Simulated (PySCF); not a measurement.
## A small calculation by hand: oscillator strength and radiative lifetime

Al2(mu-F)2(Me)4 (C₄H₁₂Al₂F₂), SMILES [Al]([F])([CH3])[CH3].[CH3][Al]([F])[CH3] (of the two monomers; the molecule is their bridged dimer), neutral, multiplicity 1.

The structure is a stationary point at PBE0-D3(BJ)/def2-SVP. The isomer is the one that the SMILES or the coordinates give; other isomers of the formula were not compared.

TDDFT-LC-ωPBE/def2-SVP in PySCF 2.14.0 puts the first singlet state with f over 0.02 at 8.45 eV (vertical), with the transition dipole (0.000, -1.536, 0.000) in atomic units.

Question: Find the oscillator strength, the wavelength and the radiative lifetime that this transition would have in vacuum if emission retraced absorption.

Answer: 
|μ|² = 2.3593 au, so |μ| = 3.90 D. ΔE = 8.45/27.211 = 0.3105 hartree. f = (2/3) ΔE |μ|² = 0.488 (the program prints 0.489).
λ = 1239.84/8.45 = 147 nm; ν = 68154 cm⁻¹.
Einstein's coefficient A = 0.6670 ν² f s⁻¹ (ν in cm⁻¹) = 1.5e9 s⁻¹, so τ = 1/A = 0.66 ns. This state is S4; the lower singlets have f = 0.000, 0.000, 0.000. The figure is the radiative limit of this one transition; relaxation, internal conversion, crossing to triplets and a medium change what is measured.
